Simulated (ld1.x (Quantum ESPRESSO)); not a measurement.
# Pseudopotential generation for titanium (Ti): TM, PBE, scalar-relativistic.

Input for ld1.x (Quantum ESPRESSO) 7.5:

```
&input
   title='Ti', zed=22., rel=1, dft='PBE', iswitch=3,
   config='[Ar] 3d2.5 4s1.5 4p0',
   nld=3, rlderiv=2.30, eminld=-6.0, emaxld=5.0, deld=0.02
 /
 &inputp
   pseudotype=2, tm=.true., lloc=-1, rcloc=1.80,
   nlcc=.false.,
   file_pseudopw='Ti.UPF', file_wfcaegen='ae.wfc', file_wfcncgen='nc.wfc', file_beta='beta', file_chi='chi'
 /
3
3S  1  0   2.00   0.00  1.50  1.50  0.0
3P  2  1   6.00   0.00  1.30  1.30  0.0
3D  3  2   2.50   0.00  2.10  2.10  0.0
 &test
   configts(1)='3s2 3p6 3d2.5 4s1.5 4p0'
 /
```

Command:

```bash
ld1.x < Ti.in > Ti.out
```

Output (shortened: banner, matrices, multipoles, cross overlaps and the repeated all-electron block are left out):

```
[... start of the log left out ...]
      Matching radius rcloc =   1.8000

      Local pseudo, rcloc= 1.793 Estimated cut-off energy=     7.70 Ry

      Wfc   3S  rcut= 1.505  Using Troullier-Martins method

      Wfc   3P  rcut= 1.296  Using Troullier-Martins method

      Wfc   3D  rcut= 2.083  Using Troullier-Martins method

       Warning: n=2, l=0 expected 1 nodes, found 2
       Setting wfc to zero for this iteration
       (This warning will only be printed once per wavefunction)

     ------------------- End of pseudopotential generation -------------------

     Computing logarithmic derivative in   2.28811

       Warning: n=1, l=0 expected 0 nodes, found 2
       Setting wfc to zero for this iteration
       (This warning will only be printed once per wavefunction)

       Warning: n=2, l=1 expected 0 nodes, found 1
       Setting wfc to zero for this iteration
       (This warning will only be printed once per wavefunction)

       Warning: n=3, l=2 expected 0 nodes, found 1
       Setting wfc to zero for this iteration
       (This warning will only be printed once per wavefunction)

 %%%%%%%%%%%%%%%%%%%%%%%%%%%%%%%%%%%%%%%%%%%%%%%%%%%%%%%%%%%%%%%%%%%%%%%%%%%%%%
     Error in routine run_pseudo (1):
     Errors in PS-KS equation
 %%%%%%%%%%%%%%%%%%%%%%%%%%%%%%%%%%%%%%%%%%%%%%%%%%%%%%%%%%%%%%%%%%%%%%%%%%%%%%

     stopping ...
```

The run stopped because the pseudo-atom solver did not find the valence states with the expected number of nodes, which is the usual sign of a ghost state.

The run took about 0.6 s on one core of a shared server CPU.
